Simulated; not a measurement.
Reaction (ligand exchange at the Si–Br bond): `N[Si]Br` + CH₃SH → `CS[Si]N` + HBr

Program: an electronic-structure code. Geometries: PBE0-D4/def2-TZVP. ΔE: electronic, gas phase. CCSD(T)/CBS adds triple-zeta CCSD(T) − MP2 to the extrapolated MP2 energy (def2 sets, frozen cores). This one scheme is used for every species. DFT in def2-TZVPP. B3LYP here is the variant with VWN-RPA as its local correlation; programs differ in this. For Br outer-core shells are correlated without core-valence functions, which leaves a few kJ/mol of doubt a bond. Scalar relativity is left out up to krypton. One conformer a species, not always the lowest.

**Question.** Is it downhill or uphill in electronic energy at CCSD(T)/CBS, and by how much? (Estimate.)

**Answer.** Computed: Uphill: ΔE = +35.7 kJ/mol.

**Question.** What do these levels give: BLYP-D4, r2SCAN-D4, PBE0-D4, PBE-QIDH, B3LYP, CAM-B3LYP, LC-ωPBE, RPA@PBE/def2-TZVPP, MP2/def2-SVP, SCS-MP2/def2-TZVPP, HF/CBS(def2), MP2/CBS(def2)? (An estimate is asked.)

**Answer.** The program gave: BLYP-D4 34.5, r2SCAN-D4 33.2, PBE0-D4 33.3, PBE-QIDH 35.2, B3LYP 41.7, CAM-B3LYP 40.8, LC-ωPBE 35.6, RPA@PBE/def2-TZVPP 35.2, MP2/def2-SVP 35.9, SCS-MP2/def2-TZVPP 36.8, HF/CBS(def2) 51.0, MP2/CBS(def2) 34.8 kJ/mol.

**Question.** What do rigid-rotor, harmonic-oscillator terms from PBE0-D4/def2-TZVP frequencies (298.15 K, 1 bar) make of the CCSD(T)/CBS value? (An estimate is asked.)

**Answer.** The program gave: ΔZPE = -4.4 kJ/mol, ΔH = +33.8 kJ/mol, ΔS = -17 J/(mol·K), ΔG = +38.8 kJ/mol.

Largest T1 diagnostic among the species: 0.013.

In def2-TZVPP, CCSD(T) changes the Hartree–Fock value by −16.8 kJ/mol (the triples alone add −3.3 kJ/mol) and MP2 changes it by −17.7 kJ/mol. The D4 term adds −4.9 kJ/mol with B3LYP and −2.8 kJ/mol with PBE0; it sums over pairs of atoms, weighted by their polarisabilities, and B3LYP, whose exchange is more repulsive, gets the larger term. From BLYP to BHLYP (50 % exact exchange), in def2-TZVPP and without D4, ΔE moves by +3.3 kJ/mol.

Wall-clock times of runs on species here (2 to 9 atoms): BLYP-D4/def2-TZVPP single point (4 runs), 0.3 to 1.4 s each; CCSD(T)/def2-SVP single point (4 runs), 0.2 to 2 s each; PBE0-D4/def2-TZVPP single point (4 runs), 0.35 to 2.1 s each; r2SCAN-D4/def2-TZVPP single point (4 runs), 0.65 to 3.8 s each; CCSD(T)/def2-TZVPP single point (4 runs), 0.89 to 48 s each; PBE0-D4/def2-TZVP vibrational analysis (4 runs), 3.5 to 84 s each. They ran on 2 to 4 threads of various AMD EPYC, Arm Neoverse and Intel Xeon processors. The hosts were shared, and the program was a development build.
